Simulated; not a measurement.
Starting geometry of a relaxation: C3H9OSi (intended: SMILES C[Si](C)(C)[O]), all coordinates scaled by 0.88.

```xyz
14

C     -0.4165     1.3871    -0.4490
Si     0.1147     0.1370     0.6179
C      1.4595    -0.4506    -0.2584
C     -1.1063    -1.0262     0.3498
O      0.3363     0.5269     1.8854
H     -0.4892     1.0694    -1.3440
H     -1.2611     1.6920    -0.1295
H      0.2194     2.0933    -0.3955
H      1.9386    -1.0388     0.3201
H      1.1914    -0.9202    -1.0448
H      2.0271     0.2784    -0.4969
H     -1.4772    -0.9649    -0.5279
H     -1.7940    -0.8832     0.9948
H     -0.7428    -1.9003     0.4780
```
Charge 0, spin multiplicity 2.

Method: B3LYP (VWN5)/def2-TZVP, unrestricted.

After 13 energy evaluations the energy has fallen by 180.9 kcal/mol and the intended bonds are there. The end point (Cs): minimum.

Final geometry:
```xyz
14

C     -0.5080     1.6661    -0.4384
Si     0.0926     0.0968     0.4358
C      1.6770    -0.5467    -0.3357
C     -1.2326    -1.2312     0.4346
O      0.3581     0.6906     1.9674
H     -0.7192     1.4100    -1.4810
H     -1.4198     2.0488     0.0201
H      0.2531     2.4461    -0.4165
H      2.0695    -1.3967     0.2276
H      1.5036    -0.8818    -1.3621
H      2.4462     0.2279    -0.3538
H     -1.4417    -1.5733    -0.5828
H     -2.1621    -0.8567     0.8677
H     -0.9166    -2.0999     1.0170
```

At the end point <S²> = 0.75. Bonds are judged by distance (1.2 times the sum of covalent radii, 1.32 for bridging hydrogen, 1.5 where pieces are held stiffly; atoms across a flat four-ring of two O, N, S or halogen bridges, and doubly bridged s-block atoms, are not joined).
